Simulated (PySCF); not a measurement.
**Finite-field polarisability of Au⁺ (gold, charge +1)**

[Xe] 4f14 5d10, closed-shell 1S. Calculation: PySCF 2.14, in x2c-TZVPPall with one added diffuse shell each of s, p, d, f type (12s8p8d4f1g, 113 functions); the spin-free X2C one-electron Hamiltonian (Gaussian nucleus). Frozen: [Xe] 4f14. Energy changes in a uniform field (μhartree):

```tsv
axis	F (au)	HF	MP2	CCSD	CCSD(T)
x	0.004	-98.711	-106.236	-103.941	-105.792
x	0.008	-394.966	-425.117	-415.925	-423.342
```

Problem. Derive α along x at CCSD(T) from the two fields.

Solution. With ΔE = −αF²/2 − γF⁴/24, α = −(16 ΔE(F) − ΔE(2F))/(6F²) = 13.22 bohr³.

Problem. And the mean polarisability at each level?

Solution. HF 12.34, MP2 13.28, CCSD 12.99, CCSD(T) 13.22 bohr³.
